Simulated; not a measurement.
Total energies of BeMe(NMe2) (C3H9BeN) from the program at PBE0-D4/def2-TZVP, gas phase (1 Eh = 27.2114 eV = 2625.5 kJ/mol). The reference geometry is relaxed at PBE-D4/def2-SVP.

```csv
atom,x (Å),y (Å),z (Å)
Be1,-0.725,-0.425,-0.465
C2,-2.011,-1.154,-1.272
H3,-1.701,-2.006,-1.915
H4,-2.549,-0.436,-1.930
H5,-2.775,-1.549,-0.565
N6,0.428,0.240,0.267
C7,1.191,1.347,-0.279
C8,0.881,-0.165,1.584
H9,1.132,2.257,0.367
H10,0.818,1.633,-1.285
H11,2.276,1.098,-0.385
H12,0.277,-1.011,1.973
H13,1.950,-0.495,1.578
H14,0.807,0.666,2.328
```

| state | geometry | energy (Eh) |
| --- | --- | --- |
| charge 0 singlet | reference | -189.08561 |
| charge 1 doublet | reference | -188.78463 |
| charge 1 doublet | relaxed at PBE-D4/def2-SVP | -188.79173 |
| free Be atom (singlet) | – | -14.63549 |
| free C atom (triplet) | – | -37.80537 |
| free H atom (doublet) | – | -0.50104 |
| free N atom (quartet) | – | -54.54382 |

(1) Work out the vertical ionisation energy to the doublet.

(2) How much does the charge 1 doublet relax, and what is the adiabatic ionisation energy?

(3) What is the binding energy per atom against free atoms?

(1) E(charge 1 doublet) − E(charge 0 singlet) = -188.78463 − (-189.08561) = 0.30098 Eh = 8.19 eV. For comparison, −ε of the highest occupied level is 6.16 eV at this level, 2.03 eV less.

(2) Relaxation: -188.78463 − (-188.79173) = 0.00710 Eh = 0.19 eV. Adiabatic ionisation energy: 0.29388 Eh = 8.00 eV, without zero-point energy. 

(3) Atoms: 1 × (-14.63549) + 3 × (-37.80537) + 9 × (-0.50104) + 1 × (-54.54382) = -187.10478 Eh. Binding: -187.10478 − (-189.08561) = 1.98083 Eh = 53.90 eV, or 3.85 eV for each of 14 atoms (no zero-point energy, no counterpoise term).

Time and hardware: 3 timed runs behind this (PBE0-D4/def2-TZVP single point; inputs of 14 atoms) took 6 to 13 s of wall time each, on 2 threads of Arm Neoverse N1. Launch command: `dft run in.yaml --threads 2 --pin off --events-out ev --progress --plain --max-ram 4352MiB`. The hosts were shared, so the times are rough. The program was a development build.
